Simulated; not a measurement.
The numbers below are computed, except where a source is named.
Zr2+, 38 electrons, occupied as [Ar] 3d10 4s2 4p5.5 4d2 5d0.5 (fractional occupations, a model configuration). Level of theory: Dirac Kohn-Sham, PBEsol, spin-unpolarised, spherical densities, point nucleus; open shells are shared between the two j in proportion to 2j + 1 (a radial shooting solver on a logarithmic mesh with Libxc functionals).

Unscreened Slater integrals over Kohn-Sham orbitals (cm^-1). Large and small components are both included. Empty in this configuration: 5s1/2.

integral,value
"F0(5d5/2,5d5/2)",35719
"F2(5d5/2,5d5/2)",19394
"F4(5d5/2,5d5/2)",13282
"F0(5d5/2,5d3/2)",35776
"F2(5d5/2,5d3/2)",19426
"G2(5d5/2,5d3/2)",19424
"G4(5d5/2,5d3/2)",13300
"F0(5d5/2,4d5/2)",45764
"F2(5d5/2,4d5/2)",10398
"F4(5d5/2,4d5/2)",4738.0
"G0(5d5/2,4d5/2)",3085.2
"G2(5d5/2,4d5/2)",3647.2
"G4(5d5/2,4d5/2)",2885.8
"F0(5d5/2,4d3/2)",45802
"F2(5d5/2,4d3/2)",10344
"G2(5d5/2,4d3/2)",3649.3
"G4(5d5/2,4d3/2)",2881.7
"F0(5d5/2,5s1/2)",42687
"G2(5d5/2,5s1/2)",7983.7
"F0(5d3/2,5d3/2)",35833
"F2(5d3/2,5d3/2)",19458
"F0(5d3/2,4d5/2)",45880
"F2(5d3/2,4d5/2)",10442
"G2(5d3/2,4d5/2)",3632.6
"G4(5d3/2,4d5/2)",2879.3
"F0(5d3/2,4d3/2)",45919
"F2(5d3/2,4d3/2)",10387
"G0(5d3/2,4d3/2)",3077.8
"G2(5d3/2,4d3/2)",3635.4
"F0(5d3/2,5s1/2)",42802
"G2(5d3/2,5s1/2)",8166.2
"F0(4d5/2,4d5/2)",104590
"F2(4d5/2,4d5/2)",52695
"F4(4d5/2,4d5/2)",34385
"F0(4d5/2,4d3/2)",104950
"F2(4d5/2,4d3/2)",52872
"G2(4d5/2,4d3/2)",52860
"G4(4d5/2,4d3/2)",34493
"F0(4d5/2,5s1/2)",74994
"G2(4d5/2,5s1/2)",17536
"F0(4d3/2,4d3/2)",105330
"F2(4d3/2,4d3/2)",53056
"F0(4d3/2,5s1/2)",75107
"G2(4d3/2,5s1/2)",17283
"F0(5s1/2,5s1/2)",63918

Cost: the run behind this took 0.14 s of wall time on one thread (processor not recorded).
